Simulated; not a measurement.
Geometry (Å), basis def2-TZVPD:
```xyz
6

C     -1.16980    -0.02796     0.30418
Si     0.57568     0.01093    -0.22557
H     -1.80015     0.85094     0.15656
H     -1.73944    -0.95568     0.22401
H      1.28894    -1.11663     0.52008
H      1.20987     1.23617     0.43224
```

Output of a run of the program:

```
WARN dft: RAYON_NUM_THREADS=1 ignored (pool sized by the plan → 1); use --threads N
Functional definition: r2SCANh
integrals: 0.03 GiB planned
653 factors; their error is unknown
mean field: 0.44 GiB planned
mean field evaluation 1: about -8974.7895 eV, gradient 2.1e1 eV
mean field evaluation 2: about -8968.2658 eV, gradient 3.7e1 eV
mean field evaluation 4: about -8977.2721 eV, gradient 1.6e0 eV
mean field evaluation 8: about -8977.2906 eV, gradient 2.0e-1 eV
mean field evaluation 16: about -8977.2908 eV, gradient 1.4e-4 eV
mean field -8977.29084755 eV, -329.9093536212 hartree, gradient 4.7e-5 eV, S^2 0.770214; 0 other end points of the search recorded, 0 dependent functions left out
the calculation of the forces begins
reference -8977.29086513 eV, -329.9093542672 hartree; 13, 12 occupied and 103, 104 virtual orbitals, 653 factors
Total energy: -8977.29086513 eV, -329.9093542672 hartree
Atom 0 at    -1.169799    -0.027957     0.304176 Å, force     0.126094     0.000750    -0.093406 eV/Å
Atom 1 at     0.575685     0.010926    -0.225568 Å, force    -0.138473     0.000816     0.146498 eV/Å
Atom 2 at    -1.800154     0.850936     0.156559 Å, force     0.013886    -0.017470     0.010513 eV/Å
Atom 3 at    -1.739439    -0.955684     0.224008 Å, force     0.012657     0.019096     0.009148 eV/Å
Atom 4 at     1.288937    -1.116633     0.520083 Å, force    -0.008188     0.031293    -0.037605 eV/Å
Atom 5 at     1.209867     1.236165     0.432243 Å, force    -0.005977    -0.034486    -0.035149 eV/Å
Dipole moment:    -0.211954    -0.003926     0.085647 e Å
```

### Question
Write an input that produces this run.

### Answer
This is not unique; one that fits is 
Input:
```yaml
crystal:
  periodic: [false, false, false]
  atoms:
    - {symbol: C, position_ang: [-1.16979933, -0.02795748, 0.30417577]}
    - {symbol: Si, position_ang: [0.57568461, 0.01092575, -0.22556764]}
    - {symbol: H, position_ang: [-1.80015384, 0.85093633, 0.15655899]}
    - {symbol: H, position_ang: [-1.73943850, -0.95568380, 0.22400751]}
    - {symbol: H, position_ang: [1.28893734, -1.11663320, 0.52008273]}
    - {symbol: H, position_ang: [1.20986652, 1.23616507, 0.43224315]}
basis:
  gaussian:
    orbitals: def2-TZVPD
hamiltonian:
  xc: {name: r2SCANh}
total_charge: -1
magnetization: {spin_polarized: true, initial_magnetization: 1}
output: {forces: true}
```
